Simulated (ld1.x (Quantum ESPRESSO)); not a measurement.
The numbers below are computed, except where a source is named.
# Hardness and transferability of assorted potentials

Generated with ld1.x 7.5 (TM, RRKJ, ultrasoft, PAW), atompaw 4.2 or ONCVPSP 4.0.1. The cutoff is in Ry: for ld1.x and atompaw files where the sum of valence levels is converged to 10 mRy in a Bessel basis, for ONCV files where the hardest occupied wave has 1 mHa per electron of residual kinetic energy. The error is the largest all-electron minus pseudo excitation energy over each file’s own test configurations (ionisations up to +4, promotions, holes and added fractions of an electron), all of which were solved. The labels leave out finer settings (local radius, basis sizes, second energies), which also bear on the numbers. Spin-polarised tests are not counted. The rows are a selection from randomly drawn settings: files with unsolved tests, undetermined cutoffs or missed reference levels are left out.

A true bound ghost makes a file unfit for plane-wave use even where its test errors are small: the radial tests pick states by their node count and pass the ghost by.

```tsv
element	potential	cutoff (Ry)	largest error (meV)	bound ghosts
V	TM, LDA (PZ), scalar-relativistic, rc 2.60/2.55/2.30 (spd), local s, core correction yes, reference 3d3 4s1.75 4p0.25	45	-817	none
Fe	RRKJ, LDA (PZ), scalar-relativistic, rc 1.35/1.15/1.45 (spd), local d, core correction yes, reference 3s2 3p6 3d6 4s0 4p0	120	+1067	none
Fe	TM, PBE, fully relativistic, rc 2.60/1.68/1.42 (spd), local smoothed, core correction yes, reference 3p6 3d7 4s1 4p0	120	-163	s
Ga	TM, PBEsol, scalar-relativistic, rc 1.80/2.35/2.30 (spd), local s, core correction yes, reference 4s2 4p0.5	15	-159	d
Pb	TM, PW91, scalar-relativistic, rc 2.10/2.15 (sp), local smoothed, core correction yes, reference 6s2 6p2	21	-636	s, d
Pu	TM semilocal, LDA (PZ), scalar-relativistic, rc 3.45/4.00/2.95/1.80 (spdf), local s, core correction no, reference 5f6 6d0 7s2 7p0	100	-246	none
```

(1) Fill in the row for Te: RRKJ, PBE, scalar-relativistic, rc 1.34/1.64/1.06 (spd), local s, core correction no, reference 4d10 5s2 5p2.

Results:

(1) cutoff 160 Ry, largest error -282 meV, bound ghosts: p.

Run times: 7 timed runs behind this took 1.2 to 2.7 s of wall time each (median 1.9 s), on one thread (processor not recorded).
